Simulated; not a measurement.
C$_{4}$H$_{9}$AuN$_{2}$, SMILES `CC#[N+][Au-][N](C)C`. Total charge 0; spin multiplicity 1. Au: def2 effective core potential.

```xyz
16

C    -2.557   -3.742   -0.584
C    -1.820   -2.525   -0.343
N    -1.229   -1.560   -0.156
Au   -0.161    0.076    0.126
N     0.835    1.733    0.458
C     0.995    2.668   -0.623
C     2.017    1.673    1.275
H    -2.097   -4.566   -0.035
H    -3.591   -3.628   -0.252
H    -2.548   -3.977   -1.649
H     0.073    2.758   -1.201
H     1.808    2.409   -1.327
H     1.234    3.668   -0.224
H     2.920    1.327    0.737
H     1.868    1.012    2.131
H     2.253    2.675    1.669
```

Task: What are the harmonic wavenumbers in cm⁻¹ at PBE0-D4/def2-TZVP (finite differences of forces, unscaled)? (Estimate.)

Result: the program gave: 3i, 48, 49, 152, 171, 218, 256, 277, 284, 295, 337, 422, 433, 552, 990, 999, 1044, 1046, 1079, 1112, 1151, 1242, 1271, 1399, 1429, 1451, 1455, 1458, 1463, 1472, 1492, 1507, 2409, 2911, 2913, 2971, 2977, 3065, 3100, 3101, 3146, 3149.

Wall-clock times of runs on this molecule (16 atoms): PBE0-D4/def2-TZVP relaxation, 26 s; PBE0-D4/def2-TZVP vibrational analysis, 3.7 min. They ran on one NVIDIA H100 GPU, with 2 threads of AMD EPYC 7R13. The hosts and some GPUs were shared, and the program was a development build.
